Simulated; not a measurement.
Tc3+, configuration [Ar] 3d10 4s2 4p5 4d4 5d1 (not the ground configuration).

All-electron calculation, scalar-relativistic Kohn-Sham, r2SCAN, spin-polarised, spherical densities, finite nucleus; open shells are filled with parallel spins first (spin-orbit coupling, left out, can overturn this in heavy ions); meta-GGA in the generalised Kohn-Sham scheme; Fermi nuclear charge, rms radius 4.4112 fm. Program: a radial shooting solver on a logarithmic mesh with Libxc functionals.

Energy parts (hartree):
| part | energy |
|---|---|
| total | -4282.06888 |
| kinetic | 4421.82072 |
| electron-nucleus | -10260.49960 |
| Hartree | 1684.14904 |
| exchange-correlation | -127.53904 |

Orbitals (lengths in bohr, moments of r in powers of bohr; r(90%) holds 90 % of the orbital's charge):
orbital,occ.,eigenvalue (hartree),r(90%),<r^4>,<r>
1s up,1,-770.1370,0.0614,6.533e-06,0.03429
1s down,1,-770.1272,0.0614,6.533e-06,0.03429
2s up,1,-111.6897,0.231,0.001197,0.1495
2s down,1,-111.6496,0.231,0.001197,0.1495
2p up,3,-100.0305,0.212,0.0008597,0.1304
2p down,3,-99.99507,0.212,0.0008591,0.1304
3s up,1,-20.93167,0.611,0.05968,0.4142
3s down,1,-20.91274,0.611,0.05953,0.4143
3p up,3,-17.07061,0.627,0.06564,0.4155
3p down,3,-17.04539,0.626,0.06532,0.4155
3d up,5,-10.84414,0.635,0.07012,0.3987
3d down,5,-10.80250,0.634,0.06927,0.3984
4s up,1,-4.31778,1.51,2.249,1.046
4s down,1,-4.09554,1.51,2.233,1.041
4p up,3,-3.23538,1.67,3.313,1.140
4p down,2,-3.00360,1.67,3.312,1.136
4d up,4,-1.64953,2.15,9.134,1.417
4d down,0,-1.40546,2.19,9.846,1.426
5d up,1,-0.58088,5.55,405.7,3.892

The highest occupied level is 5d up at -15.807 eV. The configuration is held as typed, so some empty levels lie below it. The density falls to 0.001 e/bohr^3 at r = 4.55 bohr. The spin density at the nucleus is -3.751 e/bohr^3 (1s -0.782, 2s -1.628, 3s 2.352, 4s -3.693). Spin moment in Bohr magnetons: 6. Summed over all electrons, <r^2> = 39.76 bohr^2, which gives a Langevin (diamagnetic) susceptibility term of -31.5 x 10^-6 cm^3/mol.

Cost: the calculation behind this took 0.16 s on one thread of Arm Neoverse V2. The host was shared, so the time is rough.
